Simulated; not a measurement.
**Nudged elastic band run: C2H5NOSi**

input.yaml

```yaml
crystal:
  periodic: [false, false, false]
  atoms:
    - { symbol: C, position_ang: [-0.874109, 0.47511, 0.801498] }
    - { symbol: "N", position_ang: [-0.790317, -0.845305, 0.94211] }
    - { symbol: C, position_ang: [0.291747, -1.363455, -0.052743] }
    - { symbol: O, position_ang: [0.959532, -0.37319, -0.909631] }
    - { symbol: Si, position_ang: [0.291379, 1.178213, -0.486957] }
    - { symbol: H, position_ang: [-1.603908, 1.01049, 1.442776] }
    - { symbol: H, position_ang: [-0.222275, -2.136137, -0.689098] }
    - { symbol: H, position_ang: [1.051614, -1.903108, 0.578483] }
    - { symbol: H, position_ang: [1.32258, 2.088409, 0.019259] }
    - { symbol: H, position_ang: [-0.343144, 1.817772, -1.642696] }
magnetization:
  spin_polarized: true
basis:
  gaussian: { orbitals: STO-3G }
hamiltonian:
  xc: pbe
neb:
  order_check: false
  images: 5
  f_tol: 0.05
  max_iterations: 42
  final_atoms:
    - { symbol: C, position_ang: [-1.05852202, 0.49965614, 0.76955459] }
    - { symbol: "N", position_ang: [-1.02580198, -0.85659736, 0.8783155] }
    - { symbol: C, position_ang: [-0.02193416, -1.57366936, 0.31606923] }
    - { symbol: O, position_ang: [0.76904336, -0.58849126, -0.77779661] }
    - { symbol: Si, position_ang: [0.2763739, 1.10234445, -0.32983333] }
    - { symbol: H, position_ang: [-1.78956345, 1.07983562, 1.34710564] }
    - { symbol: H, position_ang: [-0.33334666, -2.44702535, -0.30767522] }
    - { symbol: H, position_ang: [1.752002, -0.70831463, -0.50293131] }
    - { symbol: H, position_ang: [1.5306998, 1.64864898, 0.19827251] }
    - { symbol: H, position_ang: [-0.01585179, 1.79241176, -1.58808] }
  initial_path:
    images:
      - { positions_ang: [[-0.874109, 0.47511, 0.801498], [-0.790317, -0.845305, 0.94211], [0.291747, -1.363455, -0.052743], [0.959532, -0.37319, -0.909631], [0.291379, 1.178213, -0.486957], [-1.603908, 1.01049, 1.442776], [-0.222275, -2.136137, -0.689098], [1.051614, -1.903108, 0.578483], [1.32258, 2.088409, 0.019259], [-0.343144, 1.817772, -1.642696]] }
      - { positions_ang: [[-0.8872064, 0.46010683, 0.8091642], [-0.83423316, -0.83253346, 0.95680515], [0.23551161, -1.36925262, -0.00166261], [0.96688489, -0.40399284, -0.84480849], [0.29609114, 1.13620545, -0.47354834], [-1.6222808, 1.06065521, 1.40346522], [-0.2407054, -2.13364347, -0.63832575], [1.15943311, -1.76636246, 0.35881829], [1.33403373, 2.04299828, 0.07694893], [-0.32442972, 1.75461807, -1.64385559]] }
      - { positions_ang: [[-0.9003038, 0.44510367, 0.8168304], [-0.87814933, -0.81976191, 0.9715003], [0.17927622, -1.37505023, 0.04941778], [0.97423777, -0.43479569, -0.77998598], [0.30080329, 1.0941979, -0.46013968], [-1.64065361, 1.11082043, 1.36415443], [-0.2591358, -2.13114993, -0.5875535], [1.26725223, -1.62961692, 0.13915358], [1.34548746, 1.99758755, 0.13463885], [-0.30571544, 1.69146413, -1.64501518]] }
      - { positions_ang: [[-0.9134012, 0.4301005, 0.8244966], [-0.92206549, -0.80699037, 0.98619544], [0.12304083, -1.38084785, 0.10049817], [0.98159066, -0.46559853, -0.71516347], [0.30551543, 1.05219035, -0.44673102], [-1.65902641, 1.16098564, 1.32484365], [-0.2775662, -2.1286564, -0.53678125], [1.37507134, -1.49287137, -0.08051114], [1.35694119, 1.95217683, 0.19232878], [-0.28700116, 1.6283102, -1.64617477]] }
      - { positions_ang: [[-0.96177481, 0.45328572, 0.80618259], [-0.95664432, -0.82352603, 0.95023546], [0.07471584, -1.44512168, 0.17235519], [0.91074156, -0.50656277, -0.73604118], [0.29580159, 1.06890838, -0.40776512], [-1.70253876, 1.13393563, 1.33226431], [-0.29615969, -2.23477938, -0.46041257], [1.5007149, -1.23135246, -0.22131786], [1.41486073, 1.85100088, 0.19431002], [-0.19661803, 1.68301072, -1.62680984]] }
      - { positions_ang: [[-1.01014841, 0.47647093, 0.78786859], [-0.99122315, -0.8400617, 0.91427548], [0.02639084, -1.50939552, 0.24421221], [0.83989246, -0.54752701, -0.75691889], [0.28608774, 1.08562641, -0.36879922], [-1.7460511, 1.10688563, 1.33968498], [-0.31475318, -2.34090237, -0.38404389], [1.62635845, -0.96983354, -0.36212459], [1.47278026, 1.74982493, 0.19629127], [-0.10623491, 1.73771124, -1.60744492]] }
      - { positions_ang: [[-1.05852202, 0.49965614, 0.76955459], [-1.02580198, -0.85659736, 0.8783155], [-0.02193416, -1.57366936, 0.31606923], [0.76904336, -0.58849126, -0.77779661], [0.2763739, 1.10234445, -0.32983333], [-1.78956345, 1.07983562, 1.34710564], [-0.33334666, -2.44702535, -0.30767522], [1.752002, -0.70831463, -0.50293131], [1.5306998, 1.64864898, 0.19827251], [-0.01585179, 1.79241176, -1.58808]] }
```

Command:

```bash
$ dft run input.yaml --threads 1 --pin off --max-ram 2048MiB --backend cpu --events-out ev --progress --plain --runs-dir out
```

Output, in part (warnings, iteration lines, the closing report on the highest movable image, with atoms numbered from 0):

```
NEB end point (image 0): max|allowed force component| = 1.112e-2 eV/Å (the criterion of neb.relax_end_points is 1.000e-2)
NEB end point (image 6): max|allowed force component| = 1.733e-2 eV/Å (the criterion of neb.relax_end_points is 1.000e-2)
NEB iter   1: max|band force component| = 8.665e0 eV/Å  barrier→ = 4.0966 eV  barrier← = 1.4230 eV  Δτ_max = 0.1978 Å  (188 SCF iters)
NEB iter   2: max|band force component| = 2.688e0 eV/Å  barrier→ = 3.3374 eV  barrier← = 0.6639 eV  Δτ_max = 0.2000 Å  (164 SCF iters)
NEB iter   3: max|band force component| = 1.333e0 eV/Å  barrier→ = 3.1179 eV  barrier← = 0.4443 eV  Δτ_max = 0.1961 Å  (165 SCF iters)
NEB iter   4: max|band force component| = 1.417e0 eV/Å  barrier→ = 3.0662 eV  barrier← = 0.3927 eV  Δτ_max = 0.1007 Å  (153 SCF iters)
NEB iter   5: max|band force component| = 7.341e-1 eV/Å  barrier→ = 3.0151 eV  barrier← = 0.3415 eV  Δτ_max = 0.0437 Å  (149 SCF iters)
NEB iter   6: max|band force component| = 7.575e-1 eV/Å  barrier→ = 2.9773 eV  barrier← = 0.3037 eV  CI = image 4  Δτ_max = 0.1000 Å  (152 SCF iters)
NEB iter   7: max|band force component| = 2.580e-1 eV/Å  barrier→ = 3.0083 eV  barrier← = 0.3347 eV  CI = image 4  Δτ_max = 0.0156 Å  (153 SCF iters)
NEB iter   8: max|band force component| = 2.900e-1 eV/Å  barrier→ = 3.0064 eV  barrier← = 0.3328 eV  CI = image 4  Δτ_max = 0.0078 Å  (149 SCF iters)
NEB iter   9: max|band force component| = 2.373e-1 eV/Å  barrier→ = 3.0045 eV  barrier← = 0.3309 eV  CI = image 4  Δτ_max = 0.0078 Å  (130 SCF iters)
NEB iter  10: max|band force component| = 4.785e-2 eV/Å  barrier→ = 3.0033 eV  barrier← = 0.3297 eV  CI = image 4  Δτ_max = 0.0000 Å  (261 SCF iters)
Total energy: -13390.98049043 eV, -492.1094562906 hartree
Atom 0 at    -0.980291     0.485652     0.764862 Å, force    -0.020370    -0.007809     0.025632 eV/Å
Atom 1 at    -0.927183    -0.856361     0.899924 Å, force     0.003267     0.001397    -0.011395 eV/Å
Atom 2 at     0.052181    -1.546173     0.215225 Å, force     0.022634    -0.012019     0.017758 eV/Å
Atom 3 at     0.832787    -0.524439    -0.926020 Å, force     0.022188     0.029798     0.034521 eV/Å
Atom 4 at     0.298192     1.114388    -0.417711 Å, force     0.047816    -0.030892    -0.044388 eV/Å
Atom 5 at    -1.685480     1.059771     1.386523 Å, force    -0.014036    -0.000556     0.009137 eV/Å
Atom 6 at    -0.289257    -2.428974    -0.374685 Å, force    -0.008723     0.009228     0.006782 eV/Å
Atom 7 at     1.408286    -0.960163    -0.074722 Å, force    -0.041710     0.009227    -0.038401 eV/Å
Atom 8 at     1.483157     1.761926     0.148015 Å, force    -0.011937    -0.007240     0.003197 eV/Å
Atom 9 at    -0.109292     1.843172    -1.618412 Å, force     0.000872     0.008864    -0.002843 eV/Å
Dipole moment:     0.334016     0.377817    -0.270779 e Å
```

It converged. Neighbouring images differ by up to 1.7 eV, so the band resolves the path poorly. A vibrational analysis at the climbing image gives one clearly imaginary mode, 1029i cm⁻¹: a first-order saddle point. The orbitals stay closed-shell, which can raise the energy where a bond breaks towards radicals; this wasn't checked here. Limits of this set-up: minimal basis.

Final band (atoms are numbered from 1 in the order of the input):

```tsv
image	path coordinate (Å)	energy (eV)	C3–H8 (Å)	O4–H8 (Å)
0	0.00	0.00	1.13	2.14
1	0.48	0.00	1.13	2.16
2	0.96	0.18	1.12	2.02
3	1.44	1.86	1.16	1.56
4	1.92	3.00	1.51	1.12
5	2.30	2.78	1.91	1.03
6	2.68	2.67	2.14	1.03
```

The run took 4.3 min on 1 thread of Intel(R) Xeon(R) Platinum 8175M CPU @ 2.50GHz (Skylake/Cascade Lake) (shared host), peak memory 0.14 GiB.
